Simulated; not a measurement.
All-electron atom: Cf2+ in [Rn] 5f10 (the NIST ground configuration).

Method: scalar-relativistic Kohn-Sham, PBEsol, spin-polarised, spherical densities, finite nucleus; open shells are filled with parallel spins first (spin-orbit coupling, left out, can overturn this in heavy ions); Fermi nuclear charge, rms radius 5.84 fm (estimated from 0.836 A^(1/3) + 0.57 fm); computed with a radial shooting solver on a logarithmic mesh with Libxc functionals.

Energy parts (hartree):
total: -32904.6501
kinetic: 39769.2089
electron-nucleus: -84245.1766
Hartree: 12093.3459
exchange-correlation: -522.0282

Orbitals (lengths in bohr, moments of r in powers of bohr; <r^-3> diverges for s and p1/2):
| orbital | occ. | eigenvalue (hartree) | <1/r> | <r^4> | <r^-3> |
|---|---|---|---|---|---|
| 1s up | 1 | -4977.982 | 137.9 | 1.390e-07 | - |
| 1s down | 1 | -4977.983 | 137.9 | 1.390e-07 | - |
| 2s up | 1 | -954.5225 | 32.57 | 0.00001842 | - |
| 2s down | 1 | -954.5217 | 32.57 | 0.00001842 | - |
| 2p up | 3 | -774.6399 | 26.20 | 0.00001795 | 62420 |
| 2p down | 3 | -774.6391 | 26.20 | 0.00001795 | 62430 |
| 3s up | 1 | -246.1889 | 11.93 | 0.0006477 | - |
| 3s down | 1 | -246.1704 | 11.93 | 0.0006477 | - |
| 3p up | 3 | -196.9735 | 10.16 | 0.0008127 | 15520 |
| 3p down | 3 | -196.9540 | 10.16 | 0.0008126 | 15530 |
| 3d up | 5 | -158.2596 | 9.354 | 0.0006332 | 1622 |
| 3d down | 5 | -158.2440 | 9.355 | 0.0006331 | 1622 |
| 4s up | 1 | -65.32624 | 5.228 | 0.01267 | - |
| 4s down | 1 | -65.31379 | 5.228 | 0.01267 | - |
| 4p up | 3 | -49.28546 | 4.519 | 0.01819 | 4222 |
| 4p down | 3 | -49.27467 | 4.519 | 0.01818 | 4221 |
| 4d up | 5 | -34.55189 | 4.079 | 0.02243 | 407.1 |
| 4d down | 5 | -34.53986 | 4.079 | 0.02241 | 407.1 |
| 4f up | 7 | -19.46017 | 3.741 | 0.02339 | 93.37 |
| 4f down | 7 | -19.44188 | 3.741 | 0.02334 | 93.36 |
| 5s up | 1 | -15.29313 | 2.407 | 0.2109 | - |
| 5s down | 1 | -15.23600 | 2.411 | 0.2098 | - |
| 5p up | 3 | -10.18590 | 2.053 | 0.3558 | 1070 |
| 5p down | 3 | -10.11349 | 2.057 | 0.3538 | 1075 |
| 5d up | 5 | -5.20434 | 1.720 | 0.6965 | 85.98 |
| 5d down | 5 | -5.11981 | 1.723 | 0.6947 | 86.47 |
| 5f up | 7 | -0.70980 | 1.147 | 6.314 | 9.763 |
| 5f down | 3 | -0.62900 | 1.131 | 7.479 | 9.548 |
| 6s up | 1 | -2.62544 | 1.020 | 5.137 | - |
| 6s down | 1 | -2.54916 | 1.013 | 5.283 | - |
| 6p up | 3 | -1.43949 | 0.7888 | 13.67 | 162.1 |
| 6p down | 3 | -1.38482 | 0.7782 | 14.43 | 156.3 |

The highest occupied level is 5f down at -17.116 eV. For comparison, the ionisation energy in NIST's Atomic Spectra Database is 22.4 eV (semi-empirical). In exact Kohn-Sham theory the highest level is minus the ionisation energy, but local and semilocal functionals leave it too shallow, through self-interaction and a potential that decays too fast; potentials with the right tail come closer. Summed over all electrons, <r^2> = 53.93 bohr^2, which gives a Langevin (diamagnetic) susceptibility term of -42.7 x 10^-6 cm^3/mol.

Time and hardware: the run behind this took 0.44 s of wall time on one thread (processor not recorded).
